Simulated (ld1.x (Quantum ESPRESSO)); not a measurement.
**Building the TM semilocal potential for einsteinium (PBEsol, scalar-relativistic).**

```json
{
 "Element": "einsteinium (Es)",
 "Generator": "ld1.x (Quantum ESPRESSO) 7.5",
 "Type": "norm-conserving Troullier–Martins (semilocal form)",
 "Functional": "PBEsol",
 "Relativity": "scalar-relativistic",
 "Frozen core": "[Rn]",
 "Valence charge": "13",
 "Reference configuration": "5f10 6d1 7s2 7p0",
 "Partial waves": "7s (bound): rc 2.70 bohr; 7p (bound, empty): rc 4.20 bohr; 6d (bound): rc 3.15 bohr; 5f (bound): rc 1.45 bohr",
 "Local potential": "the f channel",
 "Core correction": "a·sin(br)/r model core inside 0.70 bohr"
}
```

Poles of the logarithmic derivatives, all-electron (AE) and pseudo (PS). s: poles at -0.0, 2.7 (AE) and -0.0, 2.2, 4.6 (PS) Ry. p: poles at 0.7, 3.8 (AE) and 0.7, 2.9 (PS) Ry. d: poles at 0.0, 2.0 (AE) and 0.0, 2.0 (PS) Ry. f: poles at 1.5, 4.0 (AE) and 1.5, 4.1 (PS) Ry. Test radius 4.53 bohr.

- Cutoffs needed: 140 Ry and 200 Ry (the cutoffs (Ry, on a coarse ladder) from which the occupation-weighted sum of valence levels, in a spherical-Bessel basis at the reference potential, stays within 10 and 1 mRy of its value at 400 Ry)
- Ghost test: no extra level below or beside the all-electron valence levels (s, p, d, f tested); the semilocal form is local in each channel, so this says nothing of the separable form that plane-wave codes build from it (spherical-Bessel basis up to 400 Ry, 20 bohr box)
- Largest excitation error: -1691 meV (all-electron minus pseudo) for 5f9 6d0 7s0 7p0, out of 7 test configurations

Run time: the calculation behind this took 2.4 s (wall time) on one thread (processor not recorded).
